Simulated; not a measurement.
Species: the darmstadtium ion Ds+. Configuration: [Hg] 5f14 6p(up 3, down 2) 6d9 7s1 (not the ground configuration).

All-electron calculation, scalar-relativistic Kohn-Sham, PBE, spin-polarised, spherical densities, point nucleus; open shells are filled with parallel spins first (spin-orbit coupling, left out, can overturn this in heavy ions). Program: a radial shooting solver on a logarithmic mesh with Libxc functionals.

Energy parts (hartree):
| part | energy |
|---|---|
| total | -44799.5651 |
| kinetic | 59342.2379 |
| electron-nucleus | -119461.2893 |
| Hartree | 15980.0715 |
| exchange-correlation | -660.5853 |

Orbitals (lengths in bohr, moments of r in powers of bohr; r(max) is where P^2 peaks):
\begin{tabular}{lrrrr}
orbital & occ. & eigenvalue (hartree) & r(max) & <1/r> \\ \hline
1s up & 1 & -6770.956 & 0.005465 & 182.8 \\
1s down & 1 & -6770.953 & 0.005465 & 182.8 \\
2s up & 1 & -1366.657 & 0.03530 & 42.98 \\
2s down & 1 & -1366.653 & 0.03530 & 42.98 \\
2p up & 3 & -1032.447 & 0.03265 & 30.60 \\
2p down & 3 & -1032.443 & 0.03265 & 30.60 \\
3s up & 1 & -364.3084 & 0.1021 & 15.30 \\
3s down & 1 & -364.3058 & 0.1021 & 15.30 \\
3p up & 3 & -275.1020 & 0.1106 & 11.96 \\
3p down & 3 & -275.0994 & 0.1106 & 11.96 \\
3d up & 5 & -220.3892 & 0.09152 & 10.80 \\
3d down & 5 & -220.3862 & 0.09152 & 10.80 \\
4s up & 1 & -103.0833 & 0.2265 & 6.673 \\
4s down & 1 & -103.0791 & 0.2265 & 6.672 \\
4p up & 3 & -74.28082 & 0.2531 & 5.423 \\
4p down & 3 & -74.27667 & 0.2531 & 5.423 \\
4d up & 5 & -53.45051 & 0.2558 & 4.857 \\
4d down & 5 & -53.44594 & 0.2558 & 4.858 \\
4f up & 7 & -33.81193 & 0.2160 & 4.502 \\
4f down & 7 & -33.80758 & 0.2160 & 4.502 \\
5s up & 1 & -26.40398 & 0.4529 & 3.143 \\
5s down & 1 & -26.39517 & 0.4529 & 3.143 \\
5p up & 3 & -16.90800 & 0.5187 & 2.566 \\
5p down & 3 & -16.90014 & 0.5187 & 2.566 \\
5d up & 5 & -9.40226 & 0.5715 & 2.186 \\
5d down & 5 & -9.39269 & 0.5715 & 2.187 \\
5f up & 7 & -2.52220 & 0.6395 & 1.731 \\
5f down & 7 & -2.50399 & 0.6390 & 1.736 \\
6s up & 1 & -4.86242 & 0.9066 & 1.408 \\
6s down & 1 & -4.82599 & 0.9053 & 1.412 \\
6p up & 3 & -2.39188 & 1.106 & 1.074 \\
6p down & 2 & -2.34157 & 1.104 & 1.077 \\
6d up & 5 & -0.61049 & 1.462 & 0.7187 \\
6d down & 4 & -0.55645 & 1.461 & 0.7150 \\
7s up & 1 & -0.63981 & 2.121 & 0.5236 \\
7s down & 0 & -0.59430 & 2.131 & 0.5162 \\
\end{tabular}

The highest occupied level is 6d down at -15.142 eV. The configuration is held as typed, so some empty levels lie below it. The density falls to 0.001 e/bohr^3 at r = 4.09 bohr.

Time and hardware: the calculation behind this needed 0.43 s of wall time on one thread (processor not recorded).
